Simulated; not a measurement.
W(CH)(NH2)3 (CH7N3W), relaxed as a singlet with RKS PBE0-D4/def2-SVP, starting from the GFN2-xTB geometry. Force threshold 0.02 eV/Å.

In the def2 sets W takes a core potential; there is no spin–orbit coupling. The restricted singlet is unstable towards broken spin symmetry in Hartree–Fock (as tested in another run); at PBE0-D4/def2-SVP this wasn't settled.

Start:

```xyz
12

W     0.0200    0.0088    0.0064
C     1.6590    0.7242    0.5072
H     2.6123    1.1388    0.7992
N     0.5061   -1.1410   -1.5258
H    -0.2321   -1.6693   -2.0077
H     1.3936   -1.3424   -1.9834
N    -1.0320    1.6205   -0.4427
H    -0.8128    2.6156   -0.4276
H    -2.0038    1.5095   -0.7585
N    -0.5479   -0.9479    1.6398
H    -1.4454   -1.4487    1.6381
H    -0.1169   -1.0682    2.5551
```

| step | energy (eV) | largest force component (eV/Å) | SCF passes |
| --- | --- | --- | --- |
| 1 | -7436.7346 | 5.306 | 18 |
| 2 | -7437.0520 | 1.689 | 27 |
| 3 | -7437.0844 | 0.121 | 22 |
| 4 | -7437.0868 | 0.091 | 21 |
| 5 | -7437.0879 | 0.013 | 21 |

Force components are those of the run's own axes.

End:

Cartesian coordinates in Å:
```
W 0.0306 0.0133 0.0093
C 1.5683 0.6849 0.4802
H 2.5323 1.1058 0.7754
N 0.4928 -1.1327 -1.5134
H -0.2093 -1.6727 -2.0166
H 1.4066 -1.2914 -1.9222
N -1.0297 1.6006 -0.4397
H -0.7461 2.5730 -0.4036
H -1.9954 1.5340 -0.7571
N -0.5498 -0.9426 1.6201
H -1.4324 -1.4499 1.6595
H -0.0677 -1.0222 2.5081
```

By distances, no bond broke or formed. The bond that changes most is W1–C2, from 1.86 to 1.74 Å (atoms count from 1).

No frequencies were taken in this run, so the end may be a saddle point.

It took 9.5 s on 4 threads of Arm Neoverse V1 on a shared host.
